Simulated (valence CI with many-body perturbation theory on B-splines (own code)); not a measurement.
# Ladder of approximations for Ra LXXXIII

Calculated by configuration interaction combined with many-body perturbation theory (CI+MBPT): four valence electrons over a frozen Dirac-Fock core [He], radial functions for each j: 11 s, 11 p, 9 d, 7 f, 5 g, 2 h, 1 i, with the one-electron correlation potential Σ1 (screened to all orders), the two-electron term Σ2, the three-electron term Σ3, Breit, model QED; selected single and double excitations, second order for the rest (own B-spline code, finite nucleus).

The last digits are not significant, and no measured levels were compared; by estimate large intervals hold to a few tenths of a per cent, small ones and those within an open d or f shell to about a per cent. Among the levels kept, up to 280 cm⁻¹ of a level comes from second order outside the variational space, and about a tenth of that is noise between levels of different J, which matters for small intervals.

Each rung adds one term. CI alone is the Dirac-Coulomb CI over the frozen core; QED comes last and gives the full result, which names the levels. Energies are above (2s^2 2p1/2^2) J=0 on the same rung, in Ry.

Levels are named by their leading jj configuration (3d3/2^4 stands for four electrons in 3d with j = 3/2), which in mixed levels can hold well under half, so a name can repeat and another be missing. Letters in brackets count levels of one name in rising energy.

| Level | CI alone | + Σ1 | + Σ2 | + Σ3 | + Breit | Full |
| --- | --- | --- | --- | --- | --- | --- |
| (2s^2 2p1/2 2p3/2) J=1 | 238.8 | 238.9 | 238.9 | 238.9 | 235.6 | 235.8 |
| (2s^2 2p1/2 2p3/2) J=2 | 241.1 | 241.2 | 241.2 | 241.2 | 236.9 | 237.0 |
| (2s 2p1/2^2 2p3/2) J=2 | 269.5 | 269.5 | 269.5 | 269.4 | 268.0 | 265.7 |
| (2s 2p1/2^2 2p3/2) J=1 | 277.3 | 277.3 | 277.2 | 277.2 | 276.3 | 273.9 |
| (2s^2 2p3/2^2) J=2 | 482.2 | 482.3 | 482.3 | 482.3 | 475.5 | 475.9 |
| (2s^2 2p3/2^2) J=0 | 487.1 | 487.1 | 487.1 | 487.1 | 481.5 | 481.9 |
| (2s 2p1/2 2p3/2^2) J=2 [a] | 505.5 | 505.5 | 505.5 | 505.5 | 501.2 | 499.0 |
| (2s 2p1/2 2p3/2^2) J=3 | 510.6 | 510.6 | 510.6 | 510.6 | 504.6 | 502.5 |
| (2s 2p1/2 2p3/2^2) J=0 | 514.5 | 514.6 | 514.5 | 514.5 | 511.1 | 509.0 |
| (2s 2p1/2 2p3/2^2) J=1 [a] | 517.4 | 517.4 | 517.4 | 517.4 | 513.2 | 511.1 |
| (2s 2p1/2 2p3/2^2) J=2 [b] | 518.8 | 518.8 | 518.8 | 518.8 | 513.7 | 511.5 |
| (2s 2p1/2 2p3/2^2) J=1 [b] | 518.2 | 518.3 | 518.2 | 518.2 | 514.2 | 512.0 |
| (2p1/2^2 2p3/2^2) J=2 | 550.0 | 550.0 | 549.9 | 549.9 | 547.8 | 543.2 |
| (2p1/2^2 2p3/2^2) J=0 | 555.0 | 555.0 | 554.9 | 554.9 | 554.0 | 549.3 |
| (2s 2p3/2^3) J=2 | 754.1 | 754.1 | 754.1 | 754.1 | 746.7 | 744.8 |
| (2s 2p3/2^3) J=1 | 761.8 | 761.8 | 761.8 | 761.8 | 754.9 | 752.9 |
| (2p1/2 2p3/2^3) J=1 | 790.1 | 790.1 | 790.0 | 790.0 | 785.4 | 780.9 |
| (2p1/2 2p3/2^3) J=2 | 792.4 | 792.4 | 792.3 | 792.3 | 786.7 | 782.2 |
| (2p3/2^4) J=0 | 1035.6 | 1035.7 | 1035.6 | 1035.6 | 1028.3 | 1024.0 |

(1) How does the ionisation energy move along the ladder, and which term matters most?

## Answers

(1) CI alone 27910, + Σ1 27911, + Σ2 27911, + Σ3 27911, + Breit 27835, + QED 27832 eV. The largest step is Breit, -76 eV. NIST lists 27830 ± 170 eV (theoretical).

Timing: the calculation behind this needed 3.9 min (wall time) on one thread of Arm Neoverse V1. The host was shared with other jobs, which can slow a run.
